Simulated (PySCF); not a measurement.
Structure with atom numbers: `[CH:1]#[C:2][P:3]1(=[Se:4])[CH2:5][CH2:6][O:7][CH2:8][CH2:9]1` (H(Xn): hydrogen on atom n).

Geometry: PBE0-D3(BJ)/def2-SVP; GIAO shifts from PySCF 2.14, gas phase, non-relativistic, averaged over equivalent atoms.

At PBE0/pcSseg-1 (229 basis functions, 53 s wall time on 1 thread of an Arm Neoverse V1, shared host):
```csv
atoms,δ (ppm)
C1,100.5
C2,82.0
C6/C8,62.8
C5/C9,38.7
P3,-7.5
Se4,-373.8
O7,47.5
Ha(C6)/Hb(C8),4.03
Hb(C6)/Ha(C8),3.93
H(C1),3.10
Ha(C5)/Hb(C9),2.18
Hb(C5)/Ha(C9),1.46
```

Shifts are taken against calculated references (same method and geometry level): ¹³C (σref 184.41) and ¹H (σref 31.27) against TMS; ³¹P (σref 310.13) against H3PO4; Me2Se for ⁷⁷Se (σref 1769.71); ¹⁷O (σref 334.56) vs H2O.

What do these become at B3LYP/pcSseg-1?

## Answers


| atoms | δ at B3LYP/pcSseg-1 | change |
| --- | --- | --- |
| C1 | 97.8 | -2.7 |
| C2 | 81.3 | -0.7 |
| C6/C8 | 64.4 | +1.6 |
| C5/C9 | 40.6 | +1.9 |
| P3 | 4.4 | +11.9 |
| Se4 | -384.1 | -10.3 |
| O7 | 55.5 | +8.0 |
| Ha(C6)/Hb(C8) | 4.09 | +0.06 |
| Hb(C6)/Ha(C8) | 3.93 | +0.00 |
| H(C1) | 2.99 | -0.11 |
| Ha(C5)/Hb(C9) | 2.20 | +0.02 |
| Hb(C5)/Ha(C9) | 1.42 | -0.04 |

Chemical shifts δ = σref − σ; TMS for ¹³C (σref 179.24) and ¹H (σref 31.38); H3PO4 for ³¹P (σref 297.42); ⁷⁷Se (σref 1680.17) vs Me2Se; H2O for ¹⁷O (σref 334.04), all at this level.

The largest change is at P3 (phosphorus bonded to 3 C, Se, in a 6-membered ring). Cost: 229 basis functions, 51 s wall time on 1 thread of an Arm Neoverse V1, shared host. The order of the carbon signals is the same at both levels.

Relativistic effects, spin–orbit coupling among them, are left out; they matter for Se and for the light atoms bonded to it. Experimental scales use liquid or dissolved standards, which lie at an offset from isolated H2O (liquid H2O: subtract about 36 ppm) and H3PO4.
